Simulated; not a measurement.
Consider the ligand exchange at a B–C bond: `O=CBO[SiH3]` + `OCF` → `FCOBO[SiH3]` + `C=O`.

Gas-phase electronic energies from the program, PBE0-D4/def2-TZVP geometries. CCSD(T)/CBS is the MP2 limit (def2-TZVPP, def2-QZVPP) plus CCSD(T) − MP2 in def2-TZVPP, frozen cores. This one scheme is used for every species. Functionals use def2-TZVPP. HSE06 is defined as in plane-wave codes. One conformer a species, not always the lowest.

```csv
level,ΔE (kJ/mol),difference from CCSD(T)/CBS
r2SCAN-D4,-134.7,-2.0
B97M-V,-138.9,-6.2
BHLYP-D4,-141.0,-8.3
ωB97X-V,-132.4,0.3
PBE,-126.0,6.7
revPBE,-126.6,6.1
PBE0,-130.9,1.8
r2SCAN0,-137.2,-4.5
HSE06,-131.0,1.7
BHLYP,-142.4,-9.7
RPA@PBE/def2-TZVPP,-132.7,0.0
CCSD(T)/def2-SVP,-142.2,-9.5
CCSD/def2-TZVPP,-137.7,-5.0
SCS-MP2/def2-QZVPP,-136.9,-4.2
HF/CBS(def2),-153.2,-20.5
CCSD/CBS(def2),-135.1,-2.4
CCSD(T)/CBS,-132.7,0
```

Largest T1 diagnostic among the species: 0.015.

In def2-TZVPP, CCSD(T) changes the Hartree–Fock value by +17.0 kJ/mol (the triples alone add +2.4 kJ/mol) and MP2 changes it by +15.2 kJ/mol. From BLYP to BHLYP (50 % exact exchange), in def2-TZVPP and without D4, ΔE moves by −8.9 kJ/mol.

CCSD(T)/CBS has its own doubt, a few kJ/mol and more with outer-core shells, so smaller differences from it don't rank the levels.

Wall-clock times of runs on species here (4 to 12 atoms): BHLYP-D4/def2-TZVPP single point (4 runs), 0.35 to 2.5 s each; PBE0-D4/def2-TZVP vibrational analysis (4 runs), 4 s to 2.3 min each. They ran on 2 to 4 threads (processor not recorded). The program was a development build.
